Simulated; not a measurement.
Isomers of C₆H₉Br₃MoN₃ (quartet), relaxed with PBE-D4/def2-SVP; total energies from the program at RPA@PBE/def2-TZVP.

| isomer | description | energy (Eh) |
| --- | --- | --- |
| A | fac-MoBr3(NCMe)3 (C6H9Br3MoN3) | -8184.95280 |
| B | mer-MoBr3(NCMe)3 (C6H9Br3MoN3) | -8184.96192 |

In the def2 sets Mo takes a core potential; there is no spin–orbit coupling. Correlated methods freeze 36 core orbitals; core or outer-core shells of Br, Mo are correlated, in sets that lack core-valence functions.

Q: Work out the relative energies (1 Eh = 2625.5 kJ/mol) and the Boltzmann populations at 800 K from electronic energies alone (R = 8.314 J/mol/K).

A: ΔE: A 23.9, B 0.0 kJ/mol. RT = 6.65 kJ/mol. Factors exp(−ΔE/RT): A 0.0275, B 1; sum 1.028. Populations: A 2.7 %, B 97.3 %. Zero-point energy, vibrational entropy and symmetry numbers are left out and can shift these; an error of 4 kJ/mol changes a ratio by a factor of 1.8. Over the other density-functional and correlated levels in def2 sets, the gap between B and A ranges from 17 to 26 kJ/mol.

Of two timed runs behind this (inputs of 22 atoms), the shorter took 7 s of wall time and the longer 10 s, on one NVIDIA H100 GPU, with 2 threads of AMD EPYC 7R13. The hosts and some GPUs were shared, and the program was a development build.
